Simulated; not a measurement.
Reactions of H3NOSn (`[NH2][Sn][OH]`).

Isolated molecules relaxed with PBE0-D4/def2-TZVP; ΔE leaves out vibrations. CBS: MP2 limit from def2 TZ/QZ plus the TZ coupled-cluster correction, frozen cores. This one scheme is used for every species, atoms too. Functionals use def2-TZVPP. No spin–orbit coupling; open shells (•) take unrestricted orbitals. Spin–orbit coupling would lower the free atoms: a little for O; strongly for Sn. def2 core potentials past Kr. Bonds to Br, Hf, Sn are less sure, by a few kJ/mol each and by 10 to 20 or more in all where they break to atoms, as the def2 sets lack core-valence functions. Scalar relativity is left out up to krypton. One conformer a species, not always the lowest.

```
                                                                                 reaction  ωB97M-V (eV)  B2PLYP (eV)  r2SCAN-D4 (eV)  HF/CBS(def2) (eV)
                                                   `[NH2][Sn][OH]` → 3 H• + N• + O• + Sn•         20.10        19.89           19.96              12.44
                   `[NH2][Sn][OH]` + `[SiH3]N[SiH3]` → `[NH2][Sn][N]([SiH3])[SiH3]` + H₂O          0.11         0.17            0.11               0.31
                                             `[NH2][Sn][OH]` + HCl → `[OH][Sn][Cl]` + NH₃         -0.99        -1.00           -1.04              -1.11
                                           `[NH2][Sn][OH]` + NH₃ → `[NH2][Sn][NH2]` + H₂O          0.34         0.36            0.36               0.34
                                 `[NH2][Sn][OH]` + `O[SiH3]` → `[NH2][Sn][O][SiH3]` + H₂O         -0.24        -0.23           -0.24              -0.26
                                            `[NH2][Sn][OH]` + HCl → `[NH2][Sn][Cl]` + H₂O         -0.81        -0.79           -0.82              -0.91
                                           `[NH2][Sn][OH]` + CH₃SH → `C[S][Sn][OH]` + NH₃         -0.57        -0.57           -0.64              -0.47
                                           `[NH2][Sn][OH]` + CH₃OH → `C[O][Sn][OH]` + NH₃         -0.35        -0.36           -0.38              -0.28
                                             `[NH2][Sn][OH]` + H₂O → `[OH][Sn][OH]` + NH₃         -0.38        -0.40           -0.41              -0.38
`[NH2][Sn][OH]` + `[OH][Hf]([F])([Cl])[Br]` → `[NH2][Sn][Br]` + `[OH][Hf]([OH])([F])[Cl]`         -0.67        -0.66           -0.65              -0.73
```

**Question.** Give the CCSD(T)/CBS values in the same order. (An estimate is asked.)

**Answer.** Computed: 20.32, 0.00, -0.99, 0.32, -0.30, -0.82, -0.60, -0.36, -0.36, -0.64 eV.

Largest T1 diagnostic: 0.018, for `[OH][Sn][OH]`.

Wall times of runs on species here (2 to 13 atoms): PBE0-D4/def2-TZVPP single point (19 runs), 0.2 to 7.5 s each on 2 to 4 threads, plus one NVIDIA H100 GPU for one of the runs; B97M-V/def2-TZVPP single point (18 runs), 0.55 to 11 s each on 2 to 4 threads; PBE0-D4/def2-TZVP relaxation (19 runs), 0.65 to 95 s each on 2 to 4 threads, plus one NVIDIA H100 GPU for one of the runs; PBE0-D4/def2-TZVP vibrational analysis (18 runs), 0.8 s to 2.8 min each on 2 to 4 threads. They ran on various AMD EPYC, Arm Neoverse and Intel Xeon processors (where recorded). Some hosts and some GPUs were shared with other jobs. The program was a development build.
